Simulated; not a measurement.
Species: Th2+. Configuration: [Rn] 5f1 6d1. All-electron calculation, scalar-relativistic Kohn-Sham, PBE, spin-polarised, spherical densities, point nucleus; open shells are filled with parallel spins first (spin-orbit coupling, left out, can overturn this in heavy ions); hard spherical wall at 4 bohr. Program: a radial shooting solver on a logarithmic mesh with Libxc functionals. Some entries of the table are withheld. Estimate them.

orbital,occ.,eigenvalue (eV),<r> (bohr)
1s down,1,-110068.6,0.01408
1s up,1,-110068.6,0.01408
2s up,1,-20413.74,0.05918
2s down,1,-20413.72,0.05918
2p up,3,-17074.49,0.05487
2p down,3,-17074.47,0.05487
3s up,1,-5119.399,0.1527
3s down,1,-5119.320,0.1527
3p up,3,-4187.561,0.1565
3p down,3,-4187.479,0.1565
3d up,5,-3354.268,0.1422
3d down,5,-3354.195,0.1422
4s up,1,-1290.437,0.3316
4s down,1,-1290.369,0.3316
4p up,3,-985.9437,0.3565
4p down,3,-985.8855,0.3565
4d up,5,-670.9517,0.3707
4d down,5,-670.8869,0.3707
4f up,7,-333.6918,0.3703
4f down,7,-333.5993,0.3703
5s up,1,-287.8829,0.6978
5s down,1,-287.5643,0.6975
5p up,3,-195.3771,0.7863
5p down,3,-194.9667,0.7858
5d up,5,-96.1219,0.9343
5d down,5,-95.5925,0.9331
6s up,1,-53.3251,1.556
6s down,1,-52.3983,1.552
6p up,3,-31.4674,1.855
6p down,3,-30.3753,1.851
5f up,1,-10.5909,1.538
5f down,0,-9.6964,1.526
6d up,1,-8.5304,2.251
6d down,0,-7.3513,2.253
7s up,0,-2.2221,(1)
7s down,0,-1.2306,(2)
7p up,0,11.3117,2.484
7p down,0,12.1509,2.491
6f up,0,18.3281,2.353
6f down,0,19.2357,2.368

Answer. 
(1) 7s up <r> (bohr): 2.484
(2) 7s down <r> (bohr): 2.492

The run behind this took 0.38 s of wall time on one thread (processor not recorded).
